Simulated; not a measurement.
Results of a calculation; reference values are marked as such.
All-electron atom: Cn I in [Rn] 5f14 6d10 7s2 (a chosen configuration; the ground configuration is not known). Level of theory: scalar-relativistic Kohn-Sham, exchange-only LDA, spin-polarised, spherical densities, finite nucleus; Fermi nuclear charge, rms radius 6.07 fm (estimated from 0.836 A^(1/3) + 0.57 fm) (a radial shooting solver on a logarithmic mesh with Libxc functionals).

Normalised radial functions P(r) = r R(r), r in bohr:

| r | 5f | 6d |
|---|---|---|
| 0.001053 | 0.0000 | 0.0000 |
| 0.001473 | 0.0000 | 0.0001 |
| 0.002078 | 0.0000 | 0.0002 |
| 0.002908 | 0.0000 | 0.0004 |
| 0.004102 | 0.0000 | 0.0010 |
| 0.005787 | 0.0001 | 0.0025 |
| 0.008097 | 0.0003 | 0.0057 |
| 0.01142 | 0.0009 | 0.0129 |
| 0.01611 | 0.0031 | 0.0283 |
| 0.02255 | 0.0096 | 0.0572 |
| 0.0318 | 0.0286 | 0.1065 |
| 0.04486 | 0.0783 | 0.1703 |
| 0.06277 | 0.1872 | 0.2122 |
| 0.08855 | 0.3895 | 0.1602 |
| 0.1239 | 0.6406 | -0.0324 |
| 0.1748 | 0.7590 | -0.2571 |
| 0.2465 | 0.4335 | -0.2095 |
| 0.345 | -0.3611 | 0.1736 |
| 0.4866 | -1.1501 | 0.4202 |
| 0.6865 | -1.2891 | 0.0584 |
| 0.9606 | -0.8557 | -0.5584 |
| 1.355 | -0.3532 | -0.8505 |
| 1.911 | -0.0895 | -0.7021 |
| 2.675 | -0.0135 | -0.4088 |
| 3.773 | -0.0010 | -0.1726 |
| 5.279 | 0.0000 | -0.0526 |
| 7.447 | 0.0000 | -0.0098 |
| 10.5 | 0.0000 | -0.0010 |
| 14.7 | 0.0000 | 0.0000 |
| 20.73 | 0.0000 | 0.0000 |

5f: eigenvalue -71.162 eV, 1 radial node at r = 0.301 bohr, <r> = 0.710 bohr, 90 % of the charge inside 1.07 bohr. 6d: eigenvalue -7.018 eV, 3 radial nodes at r = 0.118, 0.302, 0.709 bohr, <r> = 1.76 bohr, 90 % of the charge inside 2.72 bohr.

Run time: the run behind this took 0.42 s of wall time on one thread (processor not recorded).
